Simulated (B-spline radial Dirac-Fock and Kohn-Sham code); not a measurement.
Binding energies of Cf⁴⁺ at several levels of theory

System: Cf⁴⁺, configuration [Rn] 5f8.

The density-functional columns are spherical, spin-unpolarised Dirac-Kohn-Sham results without Breit or QED terms: −ε is minus the orbital energy of the initial state and ΔSCF the difference of two total energies. The reference in the last column comes from Dirac-Fock (average of configuration) total-energy differences with a finite nucleus, the Breit interaction including its frequency dependence, and self-energy and vacuum-polarisation corrections. All numbers are from a radial finite-basis atomic code, in eV; a selection of levels is shown. The Kohn-Sham columns are given as differences from the reference. For the 1s level of heavy atoms much of the gap between ΔSCF and the reference is the Breit and QED part, -921.6 eV here; for other levels the error of the functional can be larger.

| level | PBE −ε − DF | PBE ΔSCF − DF | LDA −ε − DF | LDA ΔSCF − DF | Dirac-Fock |
| --- | --- | --- | --- | --- | --- |
| K | +163.4 | +1025.9 | +66.8 | +925.5 | 134990.3 |
| L1 | -169.4 | -2.1 | -185.8 | -18.2 | 26075.3 |
| L2 | -90.8 | +131.2 | -99.3 | +122.8 | 25163.4 |
| L3 | -154.5 | +9.9 | -157.5 | +7.1 | 19961.4 |
| M1 | -120.3 | -69.2 | -124.6 | -73.5 | 6824.8 |
| M2 | -94.8 | -38.9 | -96.7 | -40.8 | 6410.7 |
| M3 | -99.8 | -53.3 | -100.4 | -53.7 | 5182.5 |
| M4 | -74.9 | -18.4 | -74.7 | -18.1 | 4542.3 |
| M5 | -78.8 | -25.2 | -78.4 | -24.8 | 4305.6 |
| N1 | -73.4 | -50.4 | -75.4 | -52.4 | 1877.2 |
| N2 | -62.7 | -39.5 | -63.6 | -40.3 | 1686.2 |
| N3 | -61.2 | -40.6 | -62.0 | -41.3 | 1353.0 |
| N4 | -46.3 | -25.3 | -46.4 | -25.3 | 1052.1 |
| N5 | -46.0 | -25.7 | -46.1 | -25.7 | 992.3 |
| N6 | -24.8 | -3.2 | -24.3 | -2.7 | 594.3 |
| N7 | -25.2 | -4.0 | -24.7 | -3.5 | 578.4 |
| O1 | -30.5 | -18.3 | -30.2 | -18.0 | 477.3 |
| O2 | -24.6 | -12.6 | -24.1 | -12.1 | 397.8 |
| O3 | -25.6 | -14.6 | -25.7 | -14.6 | 314.3 |
| O4 | -14.8 | -4.3 | -14.6 | -4.2 | 195.1 |
| O5 | -14.8 | -4.5 | -14.7 | -4.4 | 182.5 |
| O6,7 | -5.8 | +2.8 | -5.5 | +3.0 | 54.35 |
| P1 | -10.4 | -2.7 | -10.1 | -2.3 | 109.8 |
| P2 | -6.2 | +1.1 | -5.8 | +1.5 | 82.91 |
| P3 | -5.5 | +1.1 | -5.2 | +1.5 | 67.32 |

Values without a named source are computed, but for edge energies of neutral atoms, which are taken from tables.
